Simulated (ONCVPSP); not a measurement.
## Pseudopotential generation for Tb (Z = 65): ONCV, PBEsol, scalar-relativistic.

Input for ONCVPSP 4.0.1:

```
# ATOM AND REFERENCE CONFIGURATION
# atsym  z   nc   nv     iexc    psfile
  Tb 65.00    9    5  -116133      upf
#
#   n    l    f
    1    0    2.00
    2    0    2.00
    2    1    6.00
    3    0    2.00
    3    1    6.00
    3    2   10.00
    4    0    2.00
    4    1    6.00
    4    2   10.00
    4    3    9.00
    5    0    2.00
    5    1    6.00
    6    0    1.75
    6    1    0.25
#
# PSEUDOPOTENTIAL AND OPTIMIZATION
# lmax
    3
#
#   l,   rc,      ep,       ncon, nbas, qcut
    0    2.25    0.00    5    9    5.90
    1    3.15    0.00    5    9    3.70
    2    3.45    0.43    3    8    2.80
    3    0.95    0.00    4    8   19.90
#
# LOCAL POTENTIAL
# lloc, lpopt,  rc(5),   dvloc0
    4    4    0.65    3.00
#
# VANDERBILT-KLEINMAN-BYLANDER PROJECTORs
# l, nproj, debl
    0    2    1.20
    1    2    2.60
    2    2    3.40
    3    1    2.40
#
# MODEL CORE CHARGE
# icmod, fcfact, rcfact
    1    0.35    0.00
#
# LOG DERIVATIVE ANALYSIS
# epsh1, epsh2, depsh
   -3.00    5.00    0.02
#
# OUTPUT GRID
# rlmax, drl
    6.00    0.01
#
# TEST CONFIGURATIONS
# ncnf
    4
# nvcnf
#   n    l    f
    5
    4    3    9.00
    5    0    2.00
    5    1    6.00
    6    0    2.00
    6    1    0.00
#
    5
    4    3    9.00
    5    0    2.00
    5    1    6.00
    6    0    1.00
    6    1    0.00
#
    5
    4    3    9.00
    5    0    2.00
    5    1    6.00
    6    0    0.00
    6    1    0.00
#
    5
    4    3    8.00
    5    0    2.00
    5    1    6.00
    6    0    0.00
    6    1    0.00
#
```

Command:

```bash
oncvpsp.x < Tb.dat > Tb.out
```

The program printed (shortened: citation, most of the input echo, consistency checks and plot data are left out):

```
ONCVPSP  (Optimized Norm-Conservinng Vanderbilt PSeudopotential)
scalar-relativistic version 4.0.1

LXC   Exchange
LXC     Perdew, Burke & Ernzerhof SOL (GGA)
LXC   Correlation
LXC     Perdew, Burke & Ernzerhof SOL (GGA)

sratom123: lschfb convergence ERROR n,l,iter=   4   3   4
```

The run stopped because the all-electron bound-state solver failed for one shell.

The run took about 0.08 s on one core of a shared server CPU.
